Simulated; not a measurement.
Program: an electronic-structure code. Geometries: PBE0-D4/def2-TZVP. ΔE: electronic, gas phase. CCSD(T)/CBS is the MP2 limit (def2-TZVPP, def2-QZVPP) plus CCSD(T) − MP2 in def2-TZVPP, frozen cores. Functionals use def2-TZVPP. Elements past krypton have def2 core potentials. For Sb outer-core shells are correlated without core-valence functions, which leaves a few kJ/mol of doubt a bond. Each species was taken in one conformer, which may not be the lowest.

Consider the formal exchange of groups at the Sb–C bond: `[CH3][Sb]([CH3])[OH]` + `COCOC` → `[CH3][SbH][OH]` + `COC(C)OC`.

```csv
species,PBE energy (Eh)
`[CH3][Sb]([CH3])[OH]`,-395.78450
`COCOC`,-269.33570
`[CH3][SbH][OH]`,-356.50168
`COC(C)OC`,-308.60985
```

Problem. Work out ΔE.

Solution. ΔE = (-356.50168) + (-308.60985) − (-395.78450) − (-269.33570) = 0.00867 Eh = +0.24 eV. CCSD(T)/CBS gives +0.29 eV.

Largest T1 diagnostic among the species: 0.013.

In def2-TZVPP, CCSD(T) changes the Hartree–Fock value by +0.07 eV (the triples alone add +0.01 eV) and MP2 changes it by +0.13 eV.

Wall-clock times of runs on species here: PBE0-D4/def2-TZVP vibrational analysis (3 runs), 84 s to 5.2 min each. They ran on 2 to 4 threads of AMD EPYC 7R13 or Arm Neoverse V2, plus one NVIDIA H100 GPU for one of the runs. Shared hosts and GPUs; development build.
